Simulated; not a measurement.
The numbers below are computed, except where a source is named.
The bismuth ion Bi4+, configuration [Xe] 4f14 5d10 5f1 (not the ground configuration). Code: a radial shooting solver on a logarithmic mesh with Libxc functionals. Model: Dirac Kohn-Sham, XLYP, spin-unpolarised, spherical densities, finite nucleus; open shells fill j = l - 1/2 first; Fermi nuclear charge, rms radius 5.5211 fm.

X-ray form factor f0, the Fourier transform of the density (f0(0) = 79):

| sin(theta)/lambda (1/angstrom) | f0 (electrons) |
|---|---|
| 0.05 | 78.282 |
| 0.1 | 76.307 |
| 0.15 | 73.460 |
| 0.2 | 70.089 |
| 0.25 | 66.450 |
| 0.3 | 62.739 |
| 0.4 | 55.681 |
| 0.5 | 49.608 |
| 0.6 | 44.594 |
| 0.8 | 36.845 |
| 1 | 30.820 |
| 1.25 | 24.829 |
| 1.5 | 20.448 |
| 2 | 15.522 |

The run behind this took 0.12 s on one thread (processor not recorded).
